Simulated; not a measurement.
Effect of the nuclear size on the curium ion Cm3+, [Rn] 5f7. Calculated with a radial shooting solver on a logarithmic mesh with Libxc functionals: Dirac Kohn-Sham, LDA (Slater exchange, Perdew-Wang correlation), spin-unpolarised, spherical densities, finite nucleus; open shells are shared between the two j in proportion to 2j + 1; Fermi nuclear charge, rms radius 5.8153 fm. The rms radius is varied about that value; shifts are against it.

rms radius (fm) = 4.7569: total energy shift (eV) -180; density at nucleus (e/bohr^3) 9.789e+06; 1s1/2 shift (meV) -69000; 2s1/2 shift (meV) -12100; 5p1/2 shift (meV) -14.4; 6s1/2 shift (meV) -42.4; 6p1/2 shift (meV) -2.12; 5f7/2 shift (meV) 3.59; 7s1/2 (empty) shift (meV) -7.93
rms radius (fm) = 5.3966: total energy shift (eV) -73.0; density at nucleus (e/bohr^3) 9.046e+06; 1s1/2 shift (meV) -27900; 2s1/2 shift (meV) -4910; 5p1/2 shift (meV) -5.86; 6s1/2 shift (meV) -17.2; 6p1/2 shift (meV) -0.862; 5f7/2 shift (meV) 1.45; 7s1/2 (empty) shift (meV) -3.21
rms radius (fm) = 5.8153: total energy shift (eV) 0; density at nucleus (e/bohr^3) 8.632e+06; 1s1/2 shift (meV) 0.000; 2s1/2 shift (meV) 0.000; 5p1/2 shift (meV) 0.000; 6s1/2 shift (meV) 0.000; 6p1/2 shift (meV) 0.000; 5f7/2 shift (meV) 0.000; 7s1/2 (empty) shift (meV) 0.000
rms radius (fm) = 5.9956: total energy shift (eV) 32.1; density at nucleus (e/bohr^3) 8.469e+06; 1s1/2 shift (meV) 12300; 2s1/2 shift (meV) 2160; 5p1/2 shift (meV) 2.58; 6s1/2 shift (meV) 7.54; 6p1/2 shift (meV) 0.380; 5f7/2 shift (meV) -0.638; 7s1/2 (empty) shift (meV) 1.41
rms radius (fm) = 6.4317: total energy shift (eV) 111; density at nucleus (e/bohr^3) 8.104e+06; 1s1/2 shift (meV) 42500; 2s1/2 shift (meV) 7480; 5p1/2 shift (meV) 8.97; 6s1/2 shift (meV) 26.1; 6p1/2 shift (meV) 1.32; 5f7/2 shift (meV) -2.21; 7s1/2 (empty) shift (meV) 4.88

Slopes of the eigenvalues against <r^2> in GHz/fm^2, as finite differences over the two radii next to the reference (eigenvalue slopes, not the field-shift constants of lines): 1s1/2 1420000, 2s1/2 251000, 5p1/2 299, 6s1/2 875, 6p1/2 44.0, 5f7/2 -74.1, 7s1/2 (empty) 164.

Cost: 5 timed runs behind this needed 0.15 s of wall time each, on one thread (processor not recorded).
